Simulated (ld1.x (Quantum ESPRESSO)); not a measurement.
Configuration tests for americium (Am) (TM semilocal)

ld1.x (Quantum ESPRESSO) 7.5 input, shortened:

```
&input
   title='Am', zed=95., rel=1, dft='PBE', iswitch=3,
   config='[Rn] 5f6 6d1 7s0.5 7p0'
 /
 &inputp
   pseudotype=1, tm=.true., lloc=1,
   nlcc=.true., new_core_ps=.true., rcore=0.65
 /
3
6S  1  0   2.00   0.00  1.35  1.35  0.0
6D  3  2   1.00   0.00  2.90  2.90  0.0
6P  2  1   6.00   0.00  2.55  2.55  0.0
 &test
   configts(1)='6s2 6p6 6d1 7s0.5 7p0'
 /
```

Occupied shells without a wave of their own: 7s. They enter only through the test configuration that unscreens the potential, and ld1.x also counts them in the model core charge.

Energies are relative to the spin-unpolarised reference configuration 6s2 6p6 6d1 7s0.5 7p0; without spin polarisation the order of configurations can differ from experiment.

ld1.x takes every shell without a wave as core, so the model core holds the 7s electrons as well and exchange and correlation see them twice. This cancels in the reference configuration, but the file is broken for other ones, and its errors say nothing about a proper core correction.

```csv
valence configuration,charge,ΔE all-electron (eV),error AE − PS (meV)
6s2 6p6 6d1 7s2 7p0,0,-12.614,+8.9
6s2 6p6 6d1 7s1 7p0,+1,-5.582,+37
6s2 6p6 6d1 7s0 7p0,+2,7.061,-73
6s2 6p6 6d0 7s2 7p0,+1,-7.340,+128
6s2 6p6 6d1 7s1.5 7p0,+0.5,-9.760,+37
6s2 6p5 6d1 7s2 7p0,+1,17.295,-49
6s2 6p6 6d0 7s0 7p0,+3,25.696,-269
```

Levels in the configuration 6s2 6p5 6d1 7s2 7p0:

| level | all-electron (eV) | pseudo (eV) |
| --- | --- | --- |
| 6s | -64.094 | -64.484 |
| 6p | -34.866 | -35.148 |
| 6d | -9.768 | -9.780 |
| 7s | -10.975 | -11.038 |

The run behind this took 2.6 s of wall time on one thread (processor not recorded).
